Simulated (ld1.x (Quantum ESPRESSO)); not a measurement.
**americium: one change to a TM semilocal potential, before and after**

```json
{
 "Element": "americium (Am)",
 "Generator": "ld1.x (Quantum ESPRESSO) 7.5",
 "Type": "norm-conserving Troullier–Martins (semilocal form)",
 "Functional": "PBE",
 "Relativity": "scalar-relativistic",
 "Frozen core": "[Xe] 4f14 5d10 6s2",
 "Valence charge": "15",
 "Reference configuration": "5f7 6p6 6d0.5 7s1.5 7p0",
 "Partial waves": "7s (bound): rc 3.10 bohr; 6p (bound): rc 2.45 bohr; 5f (bound): rc 1.25 bohr; 6d (bound): rc 3.75 bohr",
 "Local potential": "the d channel",
 "Core correction": "none"
}
```

Change: core [Xe] 4f14 5d10, valence charge 17; reference 5f7 6s2 6p6 6d0 7s1 7p0; waves now 6p (bound): rc 1.65 bohr; 6d (bound): rc 2.95 bohr; 5f (bound): rc 0.95 bohr; 6s (bound): rc 2.40 bohr; local potential the s channel; core correction a·sin(br)/r model core inside 0.65 bohr (7s counted twice).

Cutoffs: the cutoffs (Ry, on a coarse ladder) from which the occupation-weighted sum of valence levels, in a spherical-Bessel basis at the reference potential, stays within 10 and 1 mRy of its value at 400 Ry; they do not see the model core or the augmentation charge, which bear on the density cutoff. Errors are all-electron minus pseudo energies relative to the spin-unpolarised reference configuration.

Q: What does the change do?

A: The potential gets harder (140 Ry and 160 Ry → 200 Ry and 260 Ry); a bound ghost appears in p, s, which as a rule spoils a file; the miss of the reference levels goes from 0.00 to 3.99 eV; the number of tests that count goes from 6 to 4. The added semicore shells are compact, so their waves need more plane waves. In the semilocal form every listed channel keeps its own potential, so the choice of the local channel does not act on these tests. It acts once the file is put into the separable form. A semilocal file is local in each channel, so a ghost entry of none says nothing of the separable form that plane-wave codes build from it. In the changed file ld1.x takes every shell without a wave as core, so the model core holds the 7s electrons as well and exchange and correlation see them twice. This cancels in the reference configuration, but the file is broken for other ones, and its errors say nothing about a proper core correction. Several settings change at once here, so the effects cannot be laid on one of them.

```tsv
quantity	base	changed
cutoff, loose	140 Ry	200 Ry
cutoff, tight	160 Ry	260 Ry
bound ghosts	none	s (extra level of the local part), p
largest miss of a reference level, eV	0.00	3.99
tests counted (converged, no solver errors)	6 of 7	4 of 7
```

Base: Tests not counted: 5f7 6p6 6d0 7s1 7p1 (an occupied level unbound or not found, printed error -8.0 eV). ld1.x printed “convergence not achieved” for 1 of the counted tests; its residual had stalled under 1e-8, short of the target of 1e-14. Changed file: Tests not counted: 5f7 6s2 6p6 6d0 7s2 7p0 (solver errors, printed error -13.1 eV); 5f7 6s2 6p6 6d0 7s0 7p2 (solver errors, printed error -2.2 eV); 5f7 6s2 6p6 6d0.5 7s1.5 7p0 (solver errors, printed error -11.3 eV). These tests converged, but a pseudo level misses the all-electron one widely, so the file describes the atom poorly there or has found another state: 5f7 6s2 6p6 6d0 7s0 7p0: empty 7s by 6.6 eV; 5f6 6s2 6p6 6d0 7s0 7p0: empty 7s by 6.6 eV; 5f6 6s2 6p6 6d0 7s2 7p0: 6s by 6.5 eV; 5f7 6s2 6p6 6d1 7s0 7p0: empty 7s by 4.8 eV. A true bound ghost makes a file unfit for plane-wave use even where its test errors are small: the radial tests pick states by their node count and pass the ghost by. Where a test does run into it, the solver fails or the error is huge.

Of two timed runs behind this, the shorter took 5.7 s of wall time and the longer 7.9 s, on one thread (processor not recorded).
